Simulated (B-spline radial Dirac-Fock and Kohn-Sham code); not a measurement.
**X-ray scattering factor of Mg**

System: atomic magnesium in the configuration [Ne] 3s1 3p1 (not the ground configuration).

Input of the calculation (task.json; shells as n, l, electrons):

```json
{"items": [{
  "Z": 12,
  "q": 0,
  "cfg": [[1, 0, 2], [2, 0, 2], [2, 1, 6], [3, 0, 1], [3, 1, 1]],
  "A": 24,
  "rrms": 3.057,
  "do": ["scatter"],
  "s": [0.0, 0.05, 0.1, 0.15, 0.2, 0.25, 0.3, 0.35, 0.4, 0.45, 0.5, 0.6, 0.7, 0.8, 0.9, 1.0, 1.1, 1.2, 1.4, 1.6, 1.8, 2.0, 2.5, 3.0, 3.5, 4.0, 5.0, 6.0],
  "pz": [0, 0.1, 0.2, 0.3, 0.4, 0.5, 0.6, 0.8, 1.0, 1.2, 1.4, 1.6, 1.8, 2.0, 2.5, 3.0, 4.0, 5.0, 7.0, 10.0, 15.0, 20.0, 30.0, 40.0, 60.0, 100.0],
  "hv_scatter": [1000, 8047.8, 17479.3, 20000, 30000, 50000, 100000, 200000]
}]}
```

Run with: `python xray_run.py task.json out`

These are calculated numbers from an atomic code on a B-spline grid; the model is relativistic Hartree-Fock (Dirac-Fock) wave functions, averaged over the configuration. f₀ is the Fourier transform of the spherical electron density, S the Waller-Hartree incoherent function, and s = sin θ/λ.

```tsv
s (Å⁻¹)	f₀	S
0	12.000	0.000
0.05	11.392	0.912
0.1	10.300	2.064
0.15	9.414	2.803
0.2	8.722	3.436
0.25	8.094	4.090
0.3	7.467	4.764
0.35	6.832	5.429
0.4	6.203	6.061
0.45	5.599	6.648
0.5	5.034	7.183
0.6	4.057	8.088
0.7	3.295	8.784
0.8	2.728	9.302
0.9	2.317	9.685
1	2.023	9.972
1.1	1.813	10.192
1.2	1.661	10.369
1.4	1.459	10.647
1.6	1.326	10.870
1.8	1.218	11.061
2	1.120	11.226
2.5	0.891	11.540
3	0.690	11.736
3.5	0.526	11.851
4	0.400	11.915
5	0.234	11.972
6	0.141	11.990
```

f₀ starts at the number of electrons, 12, and has fallen to half at s ≈ 0.42 Å⁻¹. The sum of ⟨r²⟩ over the electrons is 38.51 bohr². It fixes the forward electron scattering factor, f_e(0) = (a₀/3)Σ⟨r²⟩ = 6.792 Å.
